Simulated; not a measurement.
Reaction (redistribution): `[AlH2]/[N]=C\[SeH]` + `[SiH3]CC[SiH3]` → `[SiH3]CC[SeH]` + `[AlH2]/[N]=C\[SiH3]`

Computed with an electronic-structure code on PBE0-D4/def2-TZVP structures; ΔE is electronic, products minus reactants. CCSD(T)/CBS adds triple-zeta CCSD(T) − MP2 to the extrapolated MP2 energy (def2 sets, frozen cores). Double bonds are as drawn, so ΔE can hold a change between cis and trans. Functionals use def2-TZVPP. B3LYP here is the variant with VWN-RPA as its local correlation; programs differ in this. For Se outer-core shells are correlated without core-valence functions, which leaves a few kJ/mol of doubt a bond. Scalar relativity is left out up to krypton. Each species was taken in one conformer, which may not be the lowest.

`[AlH2]/[N]=C\[SeH]`:

Cartesian coordinates in Å:
```
Al 0.277 1.984 -0.386
N -0.095 0.343 0.101
C -0.323 -0.831 0.405
Se 0.484 -2.336 -0.497
H -0.645 2.639 -1.488
H 1.492 2.695 0.330
H -0.999 -1.149 1.208
H -0.192 -3.346 0.327
```

`[SiH3]CC[SiH3]`:

Z-matrix (Å, degrees):
```
Si
C 1 1.878
H 1 1.489 2 109.9
H 1 1.489 2 111.4 3 120.5
H 1 1.489 2 109.9 3 -118.9
C 2 1.534 1 112.8 3 59.6
H 2 1.096 1 108.4 3 -63.1
H 2 1.096 1 108.4 3 -177.6
Si 6 1.878 2 112.8 1 -179.6
H 6 1.096 2 110.5 1 58.8
H 6 1.096 2 110.6 1 -58.0
H 9 1.489 6 109.9 2 59.4
H 9 1.489 6 109.9 2 -59.6
H 9 1.489 6 111.4 2 179.9
```

`[SiH3]CC[SeH]`:

```xyz
12

Si   -0.484   -0.457    1.678
C     0.065   -0.558   -0.121
C     0.422    0.797   -0.698
Se    1.073    0.751   -2.549
H    -1.688    0.409    1.801
H    -0.813   -1.812    2.197
H     0.601    0.129    2.511
H     0.920   -1.238   -0.192
H    -0.741   -1.019   -0.701
H    -0.418    1.492   -0.663
H     1.247    1.260   -0.151
H    -0.186    0.245   -3.111
```

`[AlH2]/[N]=C\[SiH3]`:

Cartesian coordinates in Å:
```
Al 0.149 2.248 0.982
N -0.409 0.843 0.100
C -0.752 -0.191 -0.511
Si 0.299 -1.777 -0.535
H 1.038 3.285 0.188
H -0.295 2.368 2.493
H -1.708 -0.208 -1.070
H -0.492 -2.902 0.033
H 0.643 -2.120 -1.942
H 1.528 -1.546 0.262
```

| level | ΔE (kcal/mol) | difference from CCSD(T)/CBS |
| --- | --- | --- |
| r2SCAN-D4 | 12.1 | 3.1 |
| PBE0-D4 | 10.9 | 1.9 |
| B3LYP-D4 | 10.5 | 1.5 |
| ωB97X-V | 9.5 | 0.5 |
| PBE | 11.4 | 2.4 |
| B3LYP | 10.3 | 1.3 |
| CCSD(T)/def2-TZVPP | 9.2 | 0.2 |
| MP2/def2-QZVPP | 10.4 | 1.4 |
| HF/CBS(def2) | 8.1 | -0.9 |
| MP2/CBS(def2) | 10.3 | 1.3 |
| CCSD(T)/CBS | 9.0 | 0 |

Largest T1 diagnostic among the species: 0.015.

In def2-TZVPP, CCSD(T) changes the Hartree–Fock value by +1.1 kcal/mol (the triples alone add +0.4 kcal/mol) and MP2 changes it by +2.4 kcal/mol.

CCSD(T)/CBS has its own doubt, a few kJ/mol and more with outer-core shells, so smaller differences from it don't rank the levels.

Wall times of runs on species here (8 to 14 atoms): PBE0-D4/def2-TZVPP single point (4 runs), 2.9 to 4.7 s each on 2 to 4 threads; B3LYP-D4/def2-TZVPP single point (4 runs), 4.6 to 7 s each on 2 to 4 threads; wB97X-V/def2-TZVPP single point (4 runs), 6 to 12 s each on 2 to 4 threads; MP2/def2-QZVPP single point (4 runs), 23 to 29 s each on 2 to 4 threads; CCSD(T)/def2-TZVPP single point (4 runs), 1.7 to 3.7 min each on 2 to 4 threads; PBE0-D4/def2-TZVP vibrational analysis (2 runs), 2.8 to 3 min each on 2 threads. They ran on various AMD EPYC and Arm Neoverse processors. The hosts were shared, so the times are rough. The program was a development build.
